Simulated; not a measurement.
**Question.** Name a neutral molecule of C, F, Sn and H with HOMO energy (PBE0/def2-TZVPP) between -7.55 and -7.25 eV and LUMO energy (PBE/def2-TZVPP) between -2.00 and -1.70 eV (PBE0-D4/def2-TZVP geometry).

**Answer.** `C=C=[C](F)[SnH3]` (-7.44 eV, -1.83 eV). Other molecules can fit too; these were computed, each in one conformer that needn't be the lowest.

Wall-clock times of runs on this molecule (10 atoms): PBE0-D4/def2-TZVPP single point, 1.9 s; PBE0-D4/def2-TZVP relaxation, 50 s. They ran on 4 threads of AMD EPYC 9R45. The hosts were shared with other jobs. The program was a development build.
